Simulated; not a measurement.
Polarisabilities and homonuclear dispersion coefficients (atomic units). Calculated with a radial shooting solver on a logarithmic mesh with Libxc functionals: scalar-relativistic Kohn-Sham, exchange-only LDA, spin-polarised, spherical densities, finite nucleus; open shells are filled with parallel spins first (spin-orbit coupling, left out, can overturn this in heavy ions); Fermi nuclear charge, rms radius of each element as measured or else 0.836 A^(1/3) + 0.57 fm. Response by self-consistent Sternheimer equations with the Hartree and adiabatic exchange-only LDA kernel, the relativistic mass of each level held fixed and spin-orbit coupling left out. For heavy and open-shell atoms this level of theory can miss by tens of per cent. "Uncoupled" leaves out the induced potential. Quadrupole and octupole values are given only where no p, d or f shell is open.

[
 {"species": "Rf", "configuration": "[Rn] 5f14 6d2 7s2", "alpha1 (bohr^3)": "127.5", "alpha1, uncoupled": "260.5", "alpha2 (bohr^5)": "-", "alpha3 (bohr^7)": "-", "C6": "1460", "C8": "-", "recommended alpha1": "112 +/- 10"},
 {"species": "Ac+", "configuration": "[Rn] 7s2", "alpha1 (bohr^3)": "100.4", "alpha1, uncoupled": "182.1", "alpha2 (bohr^5)": "2731", "alpha3 (bohr^7)": "36370", "C6": "1434", "C8": "135900", "recommended alpha1": "-"},
 {"species": "Be3+", "configuration": "1s1", "alpha1 (bohr^3)": "0.01902", "alpha1, uncoupled": "0.01900", "alpha2 (bohr^5)": "0.004285", "alpha3 (bohr^7)": "0.002499", "C6": "0.001772", "C8": "0.002274", "recommended alpha1": "-"}
]

Recommended values: Schwerdtfeger and Nagle, table of static dipole polarisabilities (2023 update), measured or computed.

Time and hardware: 3 timed runs behind this took 0.1 to 3.5 s of wall time each, on one thread (processor not recorded).
